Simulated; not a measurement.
Species: U IV. Configuration: [Rn] 5f3.

Calculated with a radial shooting solver on a logarithmic mesh with Libxc functionals: Dirac Kohn-Sham, PBE, spin-unpolarised, spherical densities, point nucleus; open shells fill j = l - 1/2 first.

Energy parts (hartree):
| part | energy |
|---|---|
| total | -28081.5721 |
| kinetic | 34466.2745 |
| electron-nucleus | -72469.1889 |
| Hartree | 10399.4466 |
| exchange-correlation | -478.1043 |

Orbitals (lengths in bohr, moments of r in powers of bohr):
orbital,occ.,eigenvalue (hartree),<1/r>,<r^2>
1s1/2,2,-4257.689,123.1,0.0002613
2s1/2,2,-795.7829,31.09,0.003852
2p1/2,2,-767.1499,30.97,0.002656
2p3/2,4,-626.4050,22.79,0.003822
3s1/2,2,-201.4701,11.30,0.02492
3p1/2,2,-188.5060,11.19,0.02240
3p3/2,4,-156.0751,9.030,0.02853
3d3/2,4,-135.6422,8.933,0.02141
3d5/2,6,-129.0670,8.498,0.02304
4s1/2,2,-51.93818,4.841,0.1157
4p1/2,2,-46.10647,4.725,0.1155
4p3/2,4,-37.65223,3.983,0.1430
4d3/2,4,-28.39308,3.802,0.1425
4d5/2,6,-26.83931,3.649,0.1513
4f5/2,6,-14.67419,3.382,0.1453
4f7/2,8,-14.26949,3.325,0.1496
5s1/2,2,-12.16398,2.145,0.4985
5p1/2,2,-9.90554,2.031,0.5426
5p3/2,4,-7.90887,1.756,0.6728
5d3/2,4,-4.61361,1.533,0.8571
5d5/2,6,-4.31799,1.475,0.9137
6s1/2,2,-2.57236,0.9060,2.408
6p1/2,2,-1.91728,0.8051,2.990
6p3/2,4,-1.58177,0.6966,3.821
5f5/2,3,-0.94943,0.9444,2.391
5f7/2,0,-0.91748,0.9214,2.513

The highest occupied level is 5f5/2 at -25.835 eV. For comparison, the ionisation energy in NIST's Atomic Spectra Database is 37 eV (measured). In exact Kohn-Sham theory the highest level is minus the ionisation energy, but local and semilocal functionals leave it too shallow, through self-interaction and a potential that decays too fast; potentials with the right tail come closer. The density falls to 0.001 e/bohr^3 at r = 3.61 bohr.

Beside tabulated values, note that spin-unpolarised runs miss the spin-polarisation part of the exchange energy of open shells.

Cost: the calculation behind this took 0.28 s on one thread (processor not recorded).
